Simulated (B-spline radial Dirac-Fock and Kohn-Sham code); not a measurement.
## Sg⁷⁷⁺: scattering cross sections and density moments

System: seaborgium as Sg⁷⁷⁺, 1s2 2s2 2p6 3s2 3p6 3d10 4s1 (predicted ground configuration).

The run's input, task.json:

```json
{"items": [{
  "Z": 106,
  "q": 77,
  "cfg": [[1, 0, 2], [2, 0, 2], [2, 1, 6], [3, 0, 2], [3, 1, 6], [3, 2, 10], [4, 0, 1]],
  "A": 269,
  "rrms": 5.9666,
  "do": ["scatter"],
  "s": [0.0, 0.05, 0.1, 0.15, 0.2, 0.25, 0.3, 0.35, 0.4, 0.45, 0.5, 0.6, 0.7, 0.8, 0.9, 1.0, 1.1, 1.2, 1.4, 1.6, 1.8, 2.0, 2.5, 3.0, 3.5, 4.0, 5.0, 6.0],
  "pz": [0, 0.1, 0.2, 0.3, 0.4, 0.5, 0.6, 0.8, 1.0, 1.2, 1.4, 1.6, 1.8, 2.0, 2.5, 3.0, 4.0, 5.0, 7.0, 10.0, 15.0, 20.0, 30.0, 40.0, 60.0, 100.0],
  "hv_scatter": [1000, 5000, 10000, 20000, 30000, 200000, 500000, 1000000]
}]}
```

Run with: `python xray_run.py task.json out`

Method: Dirac-Fock orbitals of the configuration average with a finite nucleus. Computed with an atomic code on a B-spline grid.

```
Sum of ⟨r⟩                          : 2.674 bohr
Sum of ⟨r²⟩                         : 0.3574 bohr²
Sum of ⟨1/r⟩                        : 825.45 per bohr
Langevin diamagnetic susceptibility : -0.283 × 10⁻⁶ cm³/mol
Lamb shielding (α²/3)Σ⟨1/r⟩         : 14650 ppm
```

Coherent scattering is the Thomson cross section weighted by f₀², without anomalous dispersion; incoherent scattering is Klein-Nishina weighted by S. The Lamb formula is the non-relativistic shielding expression. Electron correlation is left out. A dash stands where the photon energy is too low for the impulse approximation behind that column.

```csv
hν (keV),coherent (b),incoherent (b),incoherent per electron (b)
1,559.1,–,–
5,551.3,–,–
10,528.1,–,–
20,451.3,–,–
30,362.0,2.859,0.0986
200,29.77,8.729,0.301
500,6.106,7.529,0.260
1000,1.699,5.844,0.202
```

Incoherent scattering overtakes coherent scattering between 200 and 500 keV.
